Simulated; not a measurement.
The numbers below are computed, except where a source is named.
Species: the dysprosium ion Dy13+. Configuration: [Kr] 4d(3/2: 4, 5/2: 5) 4f(5/2: 6, 7/2: 0) 5s2 (not the ground configuration). Code: a radial shooting solver on a logarithmic mesh with Libxc functionals. Model: Dirac Kohn-Sham, BLYP, spin-unpolarised, spherical densities, finite nucleus; Fermi nuclear charge, rms radius 5.2218 fm.

Normalised radial functions P(r) = r R(r) (large component), r in bohr:

r            4s1/2    4p1/2   4f7/2
0.0007593   0.0925   0.0069  0.0000
0.0008699   0.1034   0.0080  0.0000
0.0009887   0.1147   0.0093  0.0000
0.001133    0.1279   0.0108  0.0000
0.001298    0.1423   0.0126  0.0000
0.001475    0.1571   0.0147  0.0000
0.00169     0.1742   0.0173  0.0000
0.001936    0.1927   0.0204  0.0000
0.0022      0.2113   0.0239  0.0000
0.002521    0.2323   0.0284  0.0000
0.002888    0.2544   0.0338  0.0000
0.003283    0.2760   0.0399  0.0000
0.003761    0.2995   0.0478  0.0000
0.004274    0.3216   0.0567  0.0000
0.004897    0.3445   0.0681  0.0000
0.00561     0.3659   0.0818  0.0000
0.006377    0.3837   0.0973  0.0000
0.007306    0.3988   0.1170  0.0000
0.00837     0.4083   0.1405  0.0000
0.009513    0.4104   0.1665  0.0000
0.0109      0.4032   0.1988  0.0001
0.01249     0.3841   0.2364  0.0001
0.01419     0.3529   0.2766  0.0002
0.01626     0.3035   0.3246  0.0003
0.01863     0.2356   0.3772  0.0004
0.02117     0.1538   0.4299  0.0007
0.02426     0.0482   0.4870  0.0011
0.02779    -0.0742   0.5420  0.0018
0.03158    -0.2005   0.5874  0.0028
0.03618    -0.3384   0.6228  0.0046
0.04146    -0.4686   0.6373  0.0072
0.04712    -0.5705   0.6237  0.0111
0.05398    -0.6396   0.5716  0.0173
0.06135    -0.6515   0.4799  0.0259
0.07029    -0.5920   0.3326  0.0394
0.08053    -0.4484   0.1344  0.0590
0.09153    -0.2373  -0.0904  0.0849
0.1049      0.0517  -0.3514  0.1229
0.1201      0.3731  -0.6048  0.1744
0.1365      0.6586  -0.8004  0.2378
0.1564      0.8838  -0.9198  0.3232
0.1792      0.9672  -0.9078  0.4284
0.2037      0.8749  -0.7530  0.5448
0.2334      0.5829  -0.4352  0.6835
0.2674      0.1217   0.0091  0.8311
0.3039     -0.3998   0.4861  0.9689
0.3482     -0.9463   0.9742  1.1017
0.3989     -1.3784   1.3578  1.2065
0.4533     -1.6064   1.5633  1.2669
0.5194     -1.6288   1.5899  1.2802
0.595      -1.4526   1.4387  1.2374
0.6763     -1.1702   1.1855  1.1486
0.7748     -0.8301   0.8692  1.0114
0.8806     -0.5382   0.5861  0.8540
1.009      -0.2997   0.3435  0.6722
1.156      -0.1450   0.1766  0.4930
1.314      -0.0634   0.0827  0.3415
1.505      -0.0222   0.0315  0.2106
1.724      -0.0064   0.0100  0.1163
1.96       -0.0016   0.0028  0.0593
2.245      -0.0003   0.0006  0.0251
2.572      0.0000   0.0001  0.0089
2.924      0.0000   0.0000  0.0028
3.35       0.0000   0.0000  0.0006

4s1/2: eigenvalue -657.23 eV, 3 radial nodes at r = 0.0256, 0.103, 0.276 bohr, <r> = 0.523 bohr, 90 % of the charge inside 0.749 bohr. 4p1/2: eigenvalue -581.59 eV, 2 radial nodes at r = 0.0871, 0.267 bohr, <r> = 0.531 bohr, 90 % of the charge inside 0.770 bohr. 4f7/2 (empty): eigenvalue -255.08 eV, 0 radial nodes, <r> = 0.639 bohr, 90 % of the charge inside 1.01 bohr.

The calculation behind this took 0.18 s of wall time on one thread (processor not recorded).
